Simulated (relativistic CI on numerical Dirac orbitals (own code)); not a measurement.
## Ions with 22 electrons, Pb60+ to Md79+

Computed by Dirac-Coulomb-Breit CI, KLI orbitals optimised for each configuration, a model potential for QED, unscaled Slater integrals (own radial code, finite nucleus).

Configuration list (outside the closed core [Ne]): 3s²3p⁶3d⁴, 3s²3p⁵3d⁵, 3s3p⁶3d⁵, 3s²3p⁶3d³4s, 3s²3p⁶3d³4p, 3s²3p⁶3d²4s², 3s²3p⁶3d4s²4p, 3p⁶3d⁶, 3p⁵3d⁷. Double excitations out of closed p, d and f shells are left out; levels of such configurations are missing from the list, as are those of other unlisted configurations, and high levels can miss mixing partners.

Energies above each ion's lowest level, in eV. Levels are followed by their leading LS label, which can pass from one level to another where the coupling changes.

```csv
Ion,3s²3p⁶3d⁴ ³P0,3s²3p⁶3d⁴ ⁵D1,3s²3p⁶3d⁴ ⁵D2,3s²3p⁶3d⁴ ³F3,3s²3p⁶3d⁴ ⁵D0
Pb60+,0,107.74,126.1,129.69,225.81
Bi61+,0,114.53,133.22,136.83,239.54
At63+,0,129.03,148.39,152.05,268.87
Rn64+,0,136.77,156.45,160.13,284.5
Fr65+,0,144.84,164.84,168.55,300.81
Ra66+,0,153.25,173.58,177.31,317.81
Ac67+,0,162.03,182.66,186.43,335.52
Th68+,0,171.17,192.11,195.9,353.97
Pa69+,0,180.68,201.93,205.75,373.17
Cm74+,0,234.27,479.6,260.98,481.23
Bk75+,0,246.27,503.69,273.3,505.41
Cf76+,0,258.72,528.69,286.08,530.5
Es77+,0,271.64,554.63,299.31,556.52
Fm78+,0,285.04,581.53,313.03,583.5
Md79+,0,298.93,609.4,327.23,611.47
```

The lowest level keeps the configuration 3s²3p⁶3d⁴ and J = 0 throughout.

Between Z = 98 and 101 the energy of 3s²3p⁶3d⁴ ⁵D1 follows a local power law Z^4.8. For orientation: electrostatic splittings inside a shell grow about linearly with the screened charge, excitations that change n as its square, and fine structure as its fourth power; written in Z itself the exponents are larger, since the screened charge grows faster in proportion.

Timing: 15 timed runs behind this took 0.64 to 0.85 s of wall time each (median 0.7 s), on one thread of AMD EPYC 7R43 (Zen 3). The hosts were shared with other jobs.
